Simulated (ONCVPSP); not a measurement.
# curium: one change to an ONCV potential, before and after

curium, optimised norm-conserving Vanderbilt (ONCV), made with ONCVPSP 4.0.1 (PBE, scalar-relativistic). Core [Xe] 4f14 5d10 5f7, reference 6s2 6p6 6d1 7s2. Waves: 6s+7s: rc 2.45 bohr, ncon 4, nbas 8, qcut 5.4 1/bohr, 3 projectors, debl 0.3 Ha; 6p: rc 2.00 bohr, ncon 3, nbas 6, qcut 5.9 1/bohr, 2 projectors, debl 2.9 Ha; 6d: rc 3.55 bohr, ncon 4, nbas 9, qcut 4.5 1/bohr, 2 projectors, debl 1 Ha. Local part: polynomial inside 1.35 bohr (lpopt 5, dvloc0 0 Ha). Core correction: Teter function fitted to the true core (icmod 2), fcfact 0.5.

Change: all radii but the core radius scaled by about 0.91 (s 2.24, p 1.82, d 3.24 bohr); local potential polynomial inside 1.22 bohr (lpopt 5, dvloc0 0 Ha).

Cutoffs: the cutoffs (Ha) at which the residual kinetic energy of the hardest occupied pseudo-wave falls to 1 and 0.1 mHa per electron; they do not see the model core or the augmentation charge, which bear on the density cutoff. Errors are all-electron minus pseudo energies relative to the spin-unpolarised reference configuration.

Question: Predict the effect on cutoff, ghosts and configuration errors.

Answer: The potential gets harder (13 Ha and 16 Ha → 14 Ha and 17 Ha); a bound ghost appears in s, which as a rule spoils a file; the lowest positive-energy flag moves from s at 18.1 eV to p at 52.3 eV; of the 3 tests that both files solve, the error grows in 1 and shrinks in 2 by more than 15 % and 0.3 meV (median size 2.2 → 1.8 meV). A smaller radius makes the pseudo-wave follow the all-electron one further in, where it bends more sharply, so more plane waves are needed.

| quantity | base | changed |
| --- | --- | --- |
| cutoff, loose | 13 Ha | 14 Ha |
| cutoff, tight | 16 Ha | 17 Ha |
| loose cutoff by channel | s 9.0 Ha, p 13 Ha, d 5.6 Ha | s 10 Ha, p 14 Ha, d 5.7 Ha |
| bound ghosts | none | s |
| GHOST(+) flags under 300 eV | s at 18.1 eV, p at 105.9 eV, d at 123.0 eV | p at 52.3 eV, d at 87.2 eV |
| tests with a reliable result | 3 of 4 | 3 of 4 |
| error for 6s2 6p6 6d1 7s1, meV [ΔE 7.14 eV] | -2.2 | -1.8 |
| error for 6s2 6p6 6d1 7s0, meV [ΔE 19.97 eV] | -3.0 | -0.6 |
| error for 6s2 6p6 6d2 7s0, meV [ΔE 9.30 eV] | +1.3 | +2.4 |
| rms error of d²Exc/dni dnj with the model core, mHa | 0.78 | 0.70 |

 A true bound ghost makes a file unfit for plane-wave use even where its test errors are small: the radial tests pick states by their node count and pass the ghost by.

Run times: of two timed runs behind this, the shorter took 4.5 s of wall time and the longer 4.6 s, on one thread (processor not recorded).
